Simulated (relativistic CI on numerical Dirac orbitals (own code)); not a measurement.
## Sg⁷⁶⁺: sensitivity of the levels to the model

Base calculation: Dirac-Coulomb-Breit CI, orbitals from a KLI potential per configuration, a model potential for QED, unscaled Slater integrals.

Configuration list (outside the closed core [Ar]): 3d10 4s2, 3d10 4s 4p, 3d10 4p2, 3d10 4s 4d, 3d10 4s 4f, 3d10 4d2, 3d10 4p 4d, 3d10 4f2, 3d10 4p 4f, 3d10 4d 4f, 3d10 4s 5s, 3d10 4s 5p, 3d10 4s 5d, 3d10 4s 5f, 3d10 4s 5g, 3d10 4s 6s, 3d10 4s 6p, 3d9 4s2 4p, 3d10 4s 6d, 3d10 4s 6f, 3d10 4s 7s, 3d9 4s2 4d, 3d9 4s2 4f, 3d9 4s2 5s, 3d9 4s2 5p, 3d9 4s2 5d. Double excitations out of closed p, d and f shells are left out; levels of such configurations are missing from the list, as are those of other unlisted configurations, and high levels can miss mixing partners. These lack a partner that the ground configuration has and come out too high: 3d9 4s2 4p, 3d9 4s2 4d, 3d9 4s2 4f, 3d9 4s2 5s, 3d9 4s2 5p.

The lowest level and the first level of each name with at least 55 % of one term (blank where a level has no safe partner in the second run):

```tsv
Level	Base (eV)	Shift (eV)
3d10 4s2 1S_0	0.00	0.00
3d10 4s 4p 3P°_0	170.70	+0.08
3d10 4s 4p 3P°_1	184.77	+0.08
3d10 4p2 3P_0	386.94	+0.15
3d10 4s 4p 3P°_2	875.94	+0.08
3d10 4s 4p 1P°_1	903.32	+0.08
3d10 4p2 3P_1	1079.47	+0.15
3d10 4p2 1D_2	1081.38	+0.15
3d10 4s 4d 3D_1	1153.34	+0.25
3d10 4s 4d 3D_2	1162.80	+0.25
3d10 4s 4d 3D_3	1285.80	+0.25
3d10 4s 4d 1D_2	1299.89	+0.25
3d10 4p 4d 3F°_2	1332.63	+0.32
3d10 4s 4f 3F°_2	1566.37	+0.90
3d10 4s 4f 3F°_3	1569.08	+0.90
3d10 4s 4f 3F°_4	1607.51	+0.90
3d10 4s 4f 1F°_3	1616.13	+0.89
3d10 4p 4f 3G_3	1753.76	+0.97
3d10 4p2 3P_2	1788.88	+0.19
3d10 4p2 1S_0	1802.32	+0.15
3d10 4p 4d 3P°_0	2055.30	+0.32
3d10 4p 4d 3P°_1	2057.42	+0.32
```

At this charge energies of transitions that change n are usually good to better than 1 %, and those within a shell (Δn = 0) to a few per cent.

**Question.** One thing was changed in a second run, which moved the levels as shown. Which?
A. P86 correlation estimate
B. QED terms removed
C. Breit term removed
D. configuration mixing switched off

**Answer.** A. P86 correlation estimate. A correlation estimate moves all levels of a configuration together before mixing; mixed levels move by a weighted share.

LS names give the leading component of a level, which can be under half, so a name can repeat, a term be missing and a line seem to break the LS rules.

Run times: two timed runs behind this needed 1.4 s of wall time each, on one thread of Intel Xeon 6975P-C (Granite Rapids). The hosts were shared with other jobs.
